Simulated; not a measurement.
Correlation energies from several functionals, in hartree. Species: B2+ [He] 2s1; Mn [Ar] 3d5 4s2; Sr [Kr] 5s2. All-electron calculation, non-relativistic Kohn-Sham, exchange-only B88, spin-polarised, spherical densities, point nucleus. Program: a radial shooting solver on a logarithmic mesh with Libxc functionals. Every spin shell is full or empty, so the densities are truly spherical. Functionals are evaluated on that one density, not self-consistently.

| functional | B2+ | Mn | Sr |
|---|---|---|---|
| PW92 | -0.18947 | -2.0501 | -3.4394 |
| Wigner | -0.11099 | -1.2107 | -1.9964 |
| PBE | -0.055328 | -1.0397 | -1.8465 |
| PBEsol | -0.071064 | -1.2025 | -2.1116 |
| PW91 | -0.065100 | -1.1351 | -2.0035 |
| OP (B88) | -0.072810 | -1.0348 | -1.7650 |
| revTPSS | -0.056287 | -1.0659 | -1.8807 |
| SCAN | -0.052881 | -1.0566 | -1.8548 |
| B95 | -0.068163 | -1.2315 | -2.2295 |
| Tao-Mo | -0.038341 | -0.98008 | -1.7664 |

Time and hardware: 3 timed runs behind this took 0.09 to 0.22 s of wall time each, on one thread (processor not recorded).
